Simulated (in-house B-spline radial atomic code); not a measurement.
**Pu LXI (Pu60+): 2s2 2p6 3s2 3p6 3d10 4s2 4p6 (with a hole in an inner shell)**

Computed with a B-spline radial code for spherical atoms: Dirac-Hartree-Fock, average of configuration, Fermi nucleus of rms radius 5.8948 fm.

Screening seen three ways: the hydrogenic charge with the same mean radius, Z_r = [3n² - l(l+1)]/(2<r>), the one with the same energy, Z_e = n√(-2ε), and Slater's rules. Values are occupation-weighted means over j. An effective charge above Z reflects the relativistic contraction of the inner shells.

```
shell  electrons   ε (eV)  <r> (bohr)     Z_r    Z_e  Slater
   2s          2   -27733     0.05369  111.76  90.30   91.55
   2p          6   -24127     0.04991  100.18  84.22   91.55
   3s          2  -9668.2      0.1374   98.27  79.97   84.75
   3p          6  -8612.5      0.1395   89.62  75.48   84.75
   3d         10    -7534       0.128   82.06  70.59   74.85
   4s          2  -4618.5      0.2752   87.21  73.70   68.25
   4p          6  -4207.1      0.2856   80.52  70.34   68.25
```

The least bound orbital is 4p3/2 at -4081 eV, and it is also the most diffuse (<r> = 0.2941 bohr).

Spin-orbit splittings of the orbital energies (j = l + 1/2 above j = l - 1/2 when positive): 2p 4614 eV, 3p 1124 eV, 3d 230.2 eV, 4p 377.9 eV.

Timing: the calculation behind this took 0.32 s of wall time on one thread (processor not recorded).
